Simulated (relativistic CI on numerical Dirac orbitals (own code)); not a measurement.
**Level scheme of Os⁴⁺**

Calculated at this level of theory: Dirac-Coulomb-Breit CI, KLI orbitals optimised for each configuration, model QED (radiative potential, 1s self-energy scaled to tabulated hydrogen-like ionisation energies), valence Slater integrals scaled by 0.85, configuration energies shifted to the measured levels that pair with them (semi-empirical) (own radial code, finite nucleus).

Configuration list (outside the closed core [Kr] 4d10 4f14): 5s2 5p6 5d4, 5s2 5p6 5d3 6s, 5s2 5p6 5d3 6p, 5s2 5p6 5d3 5f, 5s2 5p6 5d2 6s2, 5s2 5p6 5d3 5g, 5s2 5p6 5d2 6s 6p, 5s2 5p6 5d3 7s, 5s2 5p6 5d3 6d, 5s2 5p6 5d2 5f2, 5s2 5p5 5d5, 5s2 5p6 5d3 7p, 5s2 5p6 5d3 7d, 5s2 5p6 5d2 6p2, 5s2 5p6 5d3 6f, 5s2 5p6 5d2 5g2, 5s2 5p6 5d2 6s 6d, 5s2 5p6 5d2 5f 6s, 5s2 5p6 5d3 7f, 5s2 5p4 5d6, 5s2 5p5 5d4 5f, 5s2 5p6 5d2 6p 6d, 5s2 5p6 5d2 5g 6s, 5s2 5p5 5d4 5g, 5s 5p6 5d5, 5s2 5p5 5d4 6s. Levels of other configurations are missing.

The lowest level is 5s2 5p6 5d4 5D_0, with 62 % of that term; Hund's rules for 5s2 5p6 5d4 give 5D with J = 0, in agreement.

```tsv
No.	Configuration	Term	J	E (cm⁻¹)	%	Lifetime (s)	jj configuration (%)
1	5s2 5p6 5d4	5D	0	0.0	62		5d3/2^4 (76)
2	5s2 5p6 5d4	5D	1	4172.2	83	3.47e-01	5d3/2^3 5d5/2 (84)
3	5s2 5p6 5d4	5D	2	7805.0	90	4.39e-01	5d3/2^2 5d5/2^2 (58)
4	5s2 5p6 5d4	5D	3	10634.9	86	1.08e+00	5d3/2^2 5d5/2^2 (51)
5	5s2 5p6 5d4	5D	4	12567.7	69	6.27e+00	5d3/2^3 5d5/2 (42)
6	5s2 5p6 5d4	3P	0	17205.1	48	1.86e-02	5d3/2^2 5d5/2^2 (70)
7	5s2 5p6 5d4	3H	4	20341.7	54	1.21e-01	5d3/2^3 5d5/2 (49)
8	5s2 5p6 5d4	3P	1	23404.2	75	2.73e-02	5d3/2^2 5d5/2^2 (61)
9	5s2 5p6 5d4	3G	3	23517.9	58	5.62e-02	5d3/2^2 5d5/2^2 (49)
10	5s2 5p6 5d4	3F	2	23634.9	68	4.38e-02	5d3/2^2 5d5/2^2 (54)
11	5s2 5p6 5d4	3H	5	25390.5	75	2.21e-01	5d3/2^2 5d5/2^2 (97)
12	5s2 5p6 5d4	3H	6	27801.2	75	5.46e+00	5d3/2^2 5d5/2^2 (86)
13	5s2 5p6 5d4	3P	2	29178.7	54	1.04e-01	5d3/2^2 5d5/2^2 (71)
14	5s2 5p6 5d4	3G	4	29314.1	49	6.80e-02	5d3/2^2 5d5/2^2 (61)
15	5s2 5p6 5d4	3F	4	30915.8	36	4.08e-02	5d3/2^2 5d5/2^2 (59)
16	5s2 5p6 5d4	3F	3	31475.5	50	6.69e-02	5d3/2^2 5d5/2^2 (50)
17	5s2 5p6 5d4	3D	3	33638.7	42	2.42e-02	5d3/2 5d5/2^3 (63)
18	5s2 5p6 5d4	1D	2	34656.0	31	2.44e-02	5d3/2 5d5/2^3 (51)
19	5s2 5p6 5d4	3G	5	36318.6	74	6.24e-02	5d3/2 5d5/2^3 (97)
20	5s2 5p6 5d4	3D	1	37185.2	87	1.80e-02	5d3/2 5d5/2^3 (71)
21	5s2 5p6 5d4	1I	6	39144.7	75	5.30e-02	5d3/2 5d5/2^3 (86)
22	5s2 5p6 5d4	1S	0	41701.4	74	1.66e-02	5d3/2 5d5/2^3 (75)
23	5s2 5p6 5d4	3P	2	42610.2	29	2.36e-02	5d3/2^2 5d5/2^2 (55)
24	5s2 5p6 5d4	1G	4	42706.4	46	3.13e-02	5d3/2^2 5d5/2^2 (40)
25	5s2 5p6 5d4	1F	3	45371.7	62	2.93e-02	5d3/2 5d5/2^3 (77)
26	5s2 5p6 5d4	3P	2	48172.4	72	2.70e-02	5d3/2^2 5d5/2^2 (54)
27	5s2 5p6 5d4	3F	4	51709.5	66	1.30e-02	5d3/2^2 5d5/2^2 (51)
28	5s2 5p6 5d4	3F	2	53366.0	66	1.79e-02	5d5/2^4 (37)
29	5s2 5p6 5d4	3P	1	54120.3	94	1.75e-02	5d3/2 5d5/2^3 (89)
30	5s2 5p6 5d4	3F	3	54163.2	78	3.09e-02	5d3/2 5d5/2^3 (94)
```

Energies count from the lowest computed level; lifetimes are radiative, by E1, M1, E2 decay to levels of this space only. Filled j subshells are mostly left out of the jj labels.

The mean weight of the leading LS term, summed over parents, in these 30 levels is 64 %, and that of the leading jj configuration (from the same eigenvectors) 65 %.

Configurations whose levels could be paired with our table of measured levels were shifted onto them, all but the ground configuration, by the median error of their levels; single terms can still be off by 1,000 to 2,000 cm⁻¹ or more, and rates follow the energies as ν³ (E1, M1) or ν⁵ (E2). The others borrow a shift and can be off by several thousand cm⁻¹ or more. Levels and lines within the n = 5 or 6 shells can be off by up to 10 % or somewhat more, and those that change n by about 2 %, since core polarisation is missing. 27 of the 56 excited levels that our extract of the measured tables holds in this range could be paired (the sources list more); they are missed by 476 cm⁻¹ on average and 1867 at most, after the shifts were fitted to these levels, and levels without a partner can miss by more. Some levels of the ground configuration have no partner and can miss by 10 % or more.

LS names give the leading component of a level, which can be under half, so a name can repeat, a term be missing and a line seem to break the LS rules.

Time and hardware: the calculation behind this needed 30 s on one thread of Arm Neoverse V1. The host was shared with other jobs.
